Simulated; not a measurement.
Question: The mean radii <r> (bohr) of the occupied orbitals of an atom or ion are listed with their occupations. All-electron calculation, scalar-relativistic Kohn-Sham, PBE, spin-polarised, spherical densities, point nucleus. Program: a radial shooting solver on a logarithmic mesh with Libxc functionals.

| orbital | occ. | <r> |
|---|---|---|
| 1s up | 1 | 0.008819 |
| 1s down | 1 | 0.008819 |
| 2s up | 1 | 0.03726 |
| 2s down | 1 | 0.03726 |
| 2p up | 3 | 0.03922 |
| 2p down | 3 | 0.03922 |
| 3s up | 1 | 0.09828 |
| 3s down | 1 | 0.09828 |
| 3p up | 3 | 0.1105 |
| 3p down | 3 | 0.1105 |
| 3d up | 5 | 0.1026 |
| 3d down | 5 | 0.1026 |
| 4s up | 1 | 0.2099 |
| 4s down | 1 | 0.2099 |
| 4p up | 3 | 0.2416 |
| 4p down | 3 | 0.2416 |
| 4d up | 5 | 0.2500 |
| 4d down | 5 | 0.2500 |
| 4f up | 7 | 0.2362 |
| 4f down | 7 | 0.2362 |
| 5s up | 1 | 0.4111 |
| 5s down | 1 | 0.4111 |
| 5p up | 3 | 0.4854 |
| 5p down | 3 | 0.4855 |
| 5d up | 5 | 0.5441 |
| 5d down | 5 | 0.5440 |
| 6s up | 1 | 0.8143 |
| 6s down | 1 | 0.8136 |
| 5f up | 7 | 0.6251 |
| 5f down | 7 | 0.6247 |
| 6p up | 3 | 1.021 |
| 6p down | 3 | 1.021 |
| 6d up | 5 | 1.329 |
| 6d down | 4 | 1.332 |
| 7s up | 1 | 1.812 |
| 7s down | 1 | 1.820 |
| 7p up | 3 | 2.730 |
| 7p down | 3 | 2.748 |

Name the element and its charge. Open shells, if any, are filled with parallel spins first.

Answer: Z = 117, tennessine, charge 0: Ts in [Rn] 5f14 6d9 7s2 7p6. The 1s radius gives Z: for a bare nucleus <r> = (2 gamma + 1)/(2Z) with gamma = sqrt(1 - (Z/c)^2), 0.008723 bohr for Z = 117, and screening makes it slightly larger (0.008819 here). The occupations add up to 117, and the charge is Z minus that.

The calculation behind this took 0.44 s of wall time on one thread (processor not recorded).
